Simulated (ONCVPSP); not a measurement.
## BLYP ONCV dataset for curium, fully relativistic all-electron reference.

| Quantity | Value |
| --- | --- |
| Element | curium (Cm) |
| Generator | ONCVPSP 4.0.1 |
| Type | optimised norm-conserving Vanderbilt (ONCV) |
| Functional | BLYP |
| Relativity | fully relativistic |
| Frozen core | [Xe] 4f14 5d10 |
| Valence charge | 18 |
| Reference configuration | 5f7 6s2 6p6 6d1 7s2 |
| Partial waves | 6s+7s: rc 2.30 bohr, ncon 5, nbas 8, qcut 5.4 1/bohr, 2 projectors; 6p: rc 2.00 bohr, ncon 3, nbas 7, qcut 7.6 1/bohr, 2 projectors, debl 3.7 Ha; 6d: rc 3.95 bohr, ncon 3, nbas 7, qcut 4.1 1/bohr, 2 projectors, debl 3.5 Ha; 5f: rc 1.65 bohr, ncon 4, nbas 9, qcut 9.9 1/bohr, 2 projectors, debl 2.5 Ha |
| Local potential | polynomial inside 1.50 bohr (lpopt 5, dvloc0 6 Ha) |
| Core correction | Teter function fitted to the true core (icmod 2), fcfact 0.45 |

Open shells are filled in proportion to 2j + 1.

All-electron outer shells of the reference configuration (BLYP, scalar-relativistic, ld1.x):

```json
{"shell": "5d", "level (eV)": "-120.75", "outermost node (bohr)": "0.40", "outermost maximum (bohr)": "0.73"}
{"shell": "6s", "level (eV)": "-55.85", "outermost node (bohr)": "0.72", "outermost maximum (bohr)": "1.23"}
{"shell": "6p", "level (eV)": "-25.73", "outermost node (bohr)": "0.82", "outermost maximum (bohr)": "1.49"}
{"shell": "5f", "level (eV)": "-6.54", "outermost node (bohr)": "0.40", "outermost maximum (bohr)": "0.91"}
{"shell": "7s", "level (eV)": "-4.41", "outermost node (bohr)": "1.60", "outermost maximum (bohr)": "3.23"}
{"shell": "6d", "level (eV)": "-1.87", "outermost node (bohr)": "0.98", "outermost maximum (bohr)": "2.28"}
```

**Question.** Is a potential produced?

**Answer.** No. ONCVPSP 4.0.1 stopped with "ERROR pspot: first pseudo wave function has node, program will stop": the optimised pseudo-wave of the first projector has a node, so the radial equation cannot be inverted for a potential. It happened in the p channel.

Cost: the ONCVPSP run behind this lasted 0.81 s of wall time on one thread (processor not recorded).
